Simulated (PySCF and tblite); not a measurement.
The numbers below are computed, except where a source is named.
2 regioisomers of C6H6O2:

```csv
isomer,SMILES
A,[CH3:1][C:2](=[O:3])[c:4]1[cH:5][cH:6][cH:7][o:8]1
B,[CH3:1][C:2](=[O:3])[c:4]1[cH:5][cH:6][o:7][cH:8]1
```

Protocol: conformer search, at most 6 conformers an isomer, GFN2-xTB geometries, energies B3LYP/pcSseg-1 (IEF-PCM, chloroform) (D3(BJ) added where defined), weights at 298.15 K with GFN2-xTB thermal terms. Programs: PySCF with density fitting and tblite.

Problem. Rank the isomers by free energy at 298.15 K.

Solution. 
```csv
isomer,ΔG (kcal/mol),"ΔE, lowest conformer",conformers,largest weight %,rms dipole (D)
A,0.0,0.0,2,89,4.30
B,1.3,1.3,2,72,3.57
```

The run behind this (14 atoms in its input) took 3.3 min (wall time) on one thread of Arm Neoverse V1, with a peak memory of 0.87 GiB. The host was shared with other jobs.
